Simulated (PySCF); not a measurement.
## ²⁹Si chemical shifts

Calculated, not measured (PySCF): geometry from GFN2-xTB, shieldings: GIAO PBE0/pcSseg-1. Single conformer, fast rotation and ring inversion assumed for equivalent nuclei, no relativistic terms, in vacuum.

Shieldings were converted by a linear fit to measured shifts: ²⁹Si: δ = 279.94 − 0.822σ (rms 8.9 ppm, 72 shifts, 25.8 ppm with the 6 outliers that the fit left out vs TMS, solution or neat liquid). A few per cent of atoms miss by over 2 rms, more outside the fitted compound classes.

(1) Give the ²⁹Si shifts of `COC(=O)[Si@@H](N)C[SiH2][SiH3]`, `C1[SiH2]C[SiH2]C[SiH2]1`, `CCCO[Si@@H](O)CF`, `C=CC[Si@@H](Cl)/N=C\C[SiH3]`.

(2) Match the shifts -1.7, -30.9, -41.9 ppm to `C[C@H](CF)OCO[SiH3]`, `FC[C@H]1CN[SiH2]C1`, `S[SiH]1OCCO1`.

Results:

(1) 
```json
{"compound": "[CH3:1][O:2][C:3](=[O:4])[Si@@H:5]([NH2:6])[CH2:7][SiH2:8][SiH3:9]", "environment": "Si5: silicon bonded to 2 C, N, H", "δ (ppm)": "-33.1"}
{"compound": "[CH3:1][O:2][C:3](=[O:4])[Si@@H:5]([NH2:6])[CH2:7][SiH2:8][SiH3:9]", "environment": "Si8: silicon bonded to C, Si, 2 H", "δ (ppm)": "-74.2"}
{"compound": "[CH3:1][O:2][C:3](=[O:4])[Si@@H:5]([NH2:6])[CH2:7][SiH2:8][SiH3:9]", "environment": "Si9: silicon bonded to Si, 3 H", "δ (ppm)": "-103.4"}
{"compound": "C1[SiH2]C[SiH2]C[SiH2]1", "environment": "silicon bonded to 2 C, 2 H, in a 6-membered ring (×3)", "δ (ppm)": "-42.6"}
{"compound": "CCCO[Si@@H](O)CF", "environment": "silicon bonded to C, 2 O, H", "δ (ppm)": "-37.2"}
{"compound": "[CH2:1]=[CH:2][CH2:3][Si@@H:4]([Cl:5])/[N:6]=[CH:7]\\[CH2:8][SiH3:9]", "environment": "Si4: silicon bonded to C, Cl, N, H", "δ (ppm)": "-22.5"}
{"compound": "[CH2:1]=[CH:2][CH2:3][Si@@H:4]([Cl:5])/[N:6]=[CH:7]\\[CH2:8][SiH3:9]", "environment": "Si9: silicon bonded to C, 3 H", "δ (ppm)": "-67.4"}
```

(2) -1.7: S[SiH]1OCCO1 (silicon bonded to 2 O, S, H, in a 5-membered ring); -30.9: FC[C@H]1CN[SiH2]C1 (silicon bonded to C, N, 2 H, in a 5-membered ring); -41.9: C[C@H](CF)OCO[SiH3] (silicon bonded to O, 3 H).

Cost: 7 timed runs behind this (PBE0/pcSseg-1 NMR shielding; inputs of 12 to 22 atoms) took 21 s to 2.6 min of wall time each (median 45 s), on one thread of various Arm Neoverse and Intel Xeon processors (where recorded). Some hosts were shared with other jobs.
